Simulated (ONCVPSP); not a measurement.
Ce (Z = 58) ONCV: all-electron and pseudo phase curves

cerium, optimised norm-conserving Vanderbilt (ONCV), made with ONCVPSP 4.0.1 (PW91, scalar-relativistic). Core [Kr] 4d10, reference 4f1 5s2 5p6 5d2 6s1. Waves: 5s+6s: rc 2.75 bohr, ncon 5, nbas 9, qcut 5.2 1/bohr, 2 projectors; 5p: rc 1.70 bohr, ncon 3, nbas 7, qcut 4.7 1/bohr, 1 projector; 5d: rc 4.00 bohr, ncon 4, nbas 9, qcut 3.1 1/bohr, 2 projectors, debl 3.2 Ha; 4f: rc 1.00 bohr, ncon 3, nbas 8, qcut 16.7 1/bohr, 2 projectors, debl 3 Ha. Local part: polynomial inside 0.85 bohr (lpopt 5, dvloc0 -1 Ha). Core correction: none.

The phase is arctan(r·R′/R) of the radial function R(r), unwrapped; energies in Ha, scanned from -3 to 5 Ha. A pole is an energy at which the radial function vanishes at the test radius. The pseudo phase is shifted by a multiple of π to meet the all-electron one at the reference energy, and phase errors are pseudo minus all-electron; the curves can meet again beyond the range given. Levels narrower than the energy grid can be missing from the lists of poles.

| channel | radius (bohr) | reference energy (Ha) | poles, all-electron | poles, pseudo | unbroken range about the reference energy with phases within 0.05 rad | phase error 1 Ha above the reference energy (rad) |
| --- | --- | --- | --- | --- | --- | --- |
| s | 2.79 | -0.12 | -1.35, 1.94 | -1.35, 1.89, 3.80 | below 2.7 | -0.001 |
| p | 1.73 | -0.80 | 1.60 | 1.36 | below 2.1 | -0.006 |
| d | 4.07 | -0.08 | 0.04, 1.34, 3.47 | -0.83, 0.09, 3.37, 4.54 | -0.1 to 0.0 | +2.632 |
| f | 1.02 | -0.14 | 2.67 | 2.67 | the whole range | +0.000 |

Note: ghosts flagged at negative energy: s at -402.4 eV, p at -202.7 eV, d at -22.9 eV; no localised positive-energy state flagged. A true bound ghost makes a file unfit for plane-wave use.

Phases in the p channel:

| E (Ha) | all-electron | pseudo |
| --- | --- | --- |
| -2.98 | 1.055 | 1.044 |
| -2.54 | 0.910 | 0.897 |
| -2.10 | 0.639 | 0.622 |
| -1.66 | 0.107 | 0.091 |
| -1.22 | -0.584 | -0.588 |
| -0.78 | -1.022 | -1.022 |
| -0.34 | -1.243 | -1.245 |
| 0.10 | -1.369 | -1.374 |
| 0.54 | -1.450 | -1.459 |
| 0.98 | -1.508 | -1.523 |
| 1.42 | -1.554 | -1.578 |
| 1.86 | -1.594 | -1.630 |
| 2.30 | -1.630 | -1.690 |
| 2.74 | -1.667 | -1.770 |
| 3.18 | -1.707 | -1.910 |
| 3.62 | -1.755 | -2.271 |
| 4.06 | -1.817 | -3.444 |
| 4.50 | -1.908 | -4.216 |
| 4.94 | -2.062 | -4.440 |

The ONCVPSP run behind this took 7.2 s of wall time on one thread (processor not recorded).
